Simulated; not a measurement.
Reactions of CH9GeNSi, SMILES `N[CH]([SiH3])[GeH3]`.

Calculated with an electronic-structure code (gas phase, PBE0-D4/def2-TZVP geometries, no zero-point term in ΔE). CCSD(T)/CBS is the MP2 limit (def2-TZVPP, def2-QZVPP) plus CCSD(T) − MP2 in def2-TZVPP, frozen cores. This one scheme is used for every species. Elements past krypton have def2 core potentials. For Ge, Se, Te outer-core shells are correlated without core-valence functions, which leaves a few kJ/mol of doubt a bond. Scalar relativity is left out up to krypton. One conformer a species, not always the lowest.

Task: Order these by ΔE at CCSD(T)/CBS, lowest first. (Estimate.)
A. `N[CH]([SiH3])[GeH3]` + `[CH2]1[GeH2][Se]1` → `[SiH3][GeH]1[CH2][Se]1` + `N[CH2][GeH3]`
B. `N[CH]([SiH3])[GeH3]` + `FC1(F)C[SiH2]1` → `FC1([SiH3])C[SiH2]1` + `N[CH](F)[GeH3]`
C. `N[CH]([SiH3])[GeH3]` + `F[B]([AlH2])[SiH3]` → `[AlH2][B]([SiH3])[SiH3]` + `N[CH](F)[GeH3]`
D. `N[CH]([SiH3])[GeH3]` + `FC[TeH]` → `[GeH3][CH2][TeH]` + `NC(F)[SiH3]`
E. `N[CH]([SiH3])[GeH3]` + `O=CS[SiH3]` → `O=C([SiH3])S[SiH3]` + `N[CH2][GeH3]`
F. `N[CH]([SiH3])[GeH3]` → `N[CH2][GeH3]` + `[SiH2]`
G. `N[CH]([SiH3])[GeH3]` + `C=CN[SiH2]Cl` → `C=C[N]([GeH3])[SiH2]Cl` + `NC[SiH3]`
H. `N[CH]([SiH3])[GeH3]` → `N[SiH2][CH2][GeH3]`

Result: H (-1.55 eV), D (-0.47 eV), A (-0.36 eV), G (-0.25 eV), B (-0.13 eV), E (+0.07 eV), C (+1.60 eV), F (+2.41 eV).

Largest T1 diagnostic: 0.017, for `O=C([SiH3])S[SiH3]`.

Wall-clock times of runs on species here (3 to 12 atoms): CCSD(T)/def2-QZVPP single point, 2.1 s on 2 threads; PBE0-D4/def2-TZVP vibrational analysis (11 runs), 0.9 s to 3.2 min each on 2 to 4 threads. They ran on various Arm Neoverse and Intel Xeon processors (where recorded). Some hosts were shared, so the times are rough. The program was a development build.
